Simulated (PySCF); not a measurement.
Here is a job for PySCF.
```python
from pyscf import gto, scf

mol = gto.Mole()
mol.atom = '''
    F    -2.94103472   -0.09637382    0.90442797
    C    -2.19314411   -0.00910624   -0.20343429
    C    -0.89474762    0.00307524   -0.17797747
    C     0.40240022    0.01341349   -0.12692653
    Cl    1.35037674   -1.42498642   -0.22089875
    Cl    1.31915227    1.47055915   -0.01389218
    H    -2.79973158    0.04833319   -1.09837613
'''
mol.basis = 'cc-pv(d+d)z'
mol.verbose = 4
mol.max_memory = 1800
mol.build()

mf = scf.RHF(mol)
mf = mf.density_fit(auxbasis='def2-universal-jkfit')
mf.kernel()
```

**Question.** What HOMO-LUMO gap does DF-HF/cc-pV(D+d)Z (PySCF) give?

**Answer.** 13.51 eV

**Question.** Predict the nuclear repulsion energy from DF-HF/cc-pV(D+d)Z.

**Answer.** 309.3334 Eh

**Question.** Give the HOMO energy at the level DF-HF/cc-pV(D+d)Z.

**Answer.** -10.55 eV

**Question.** Predict the total energy from DF-HF/cc-pV(D+d)Z.

**Answer.** -1132.548136 Ha

**Question.** What is the computed Mulliken (on the basis functions themselves) charges in atom order (DF-HF/cc-pV(D+d)Z)?

**Answer.** F1 -0.26, C2 0.29, C3 0.33, C4 -0.44, Cl5 0.00, Cl6 0.00, H7 0.08

**Question.** What is the computed dipole moment (DF-HF/cc-pV(D+d)Z)?

**Answer.** 1.60 D
